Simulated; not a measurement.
Cost against result

The pair of Br⁻ (SMILES [Br-], atom 1) and C2H3N (SMILES CC#N, atoms 2–7), both closed shells, in one local arrangement (a lower one may exist), relaxed at PBE0-D4/def2-TZVPD:

```
atom    x (Å)    y (Å)    z (Å)
 Br1  -0.1983   0.0845  -3.2946
  C2  -0.1094   0.2899   0.2101
  C3   0.3248  -0.6394   1.2281
  N4   0.6684  -1.3723   2.0478
  H5   0.0028  -0.1048  -0.8159
  H6  -1.1637   0.5327   0.3529
  H7   0.4753   1.2093   0.2717
```

Interaction energies are counterpoise-corrected; the time is that of the whole pair.

Program: an electronic-structure code. Basis: as named in each row. Cores are frozen in the correlated methods. Filled d shells of the heavier atoms are correlated. The def2 sets are not built for correlating such inner shells, so the correlated values are less sure here. B3LYP uses VWN-RPA correlation. Extrapolation: Hartree–Fock as exp(−7.88 √X), correlation as X^−2.97.

Times are rough, for one single point on 4 threads of a shared host (AMD EPYC 9R14).

The estimate by CCSD(T) at an estimated basis limit (MP2 extrapolated from triple and quadruple zeta, plus CCSD(T) − MP2 in triple zeta) is -54.3 kJ/mol.

| method | basis | time (s) | interaction energy (kJ/mol) | method less estimate |
| --- | --- | --- | --- | --- |
| HF | STO-3G | under 1 | -36.7 | 17.6 |
| PBE-D4 | STO-3G | under 1 | -81.3 | -27.0 |
| SPW92 | def2-SVP | under 1 | -75.5 | -21.2 |
| PBE-D4 | def2-SVP | under 1 | -65.6 | -11.3 |
| B3LYP-D4 | 6-31G | under 1 | -54.0 | 0.3 |
| PBE0-D4 | def2-SVP | under 1 | -63.1 | -8.8 |
| revPBE-D4 | def2-TZVPPD | 1 | -57.2 | -2.9 |
| PBE-D4 | def2-TZVPPD | 1 | -59.4 | -5.1 |
| BLYP-D4 | def2-TZVPPD | 1 | -55.5 | -1.2 |
| wB97M-V | def2-SVP | 2 | -58.0 | -3.6 |
| PBE0-D4 | def2-TZVPPD | 2 | -58.1 | -3.8 |
| B3LYP-D4 | def2-TZVPPD | 2 | -55.8 | -1.5 |
| HSE06-D4 | def2-TZVPPD | 2 | -58.3 | -4.0 |
| r2SCAN-D4 | def2-TZVPPD | 2 | -57.2 | -2.9 |
| CCSD(T) | def2-SVP | 2 | -46.4 | 7.9 |
| B2PLYP | def2-TZVPPD | 3 | -50.5 | 3.8 |
| wB97X-V | def2-TZVPPD | 3 | -54.3 | 0.0 |
| wB97M-V | def2-TZVPPD | 4 | -54.5 | -0.2 |
| B97M-V | def2-TZVPPD | 4 | -54.9 | -0.6 |
| MP2 | def2-QZVPPD | 10 | -53.8 | 0.5 |
| CCSD(T) | def2-TZVPPD | 59 | -50.8 | 3.5 |

The T1 diagnostic stays at or below 0.013.
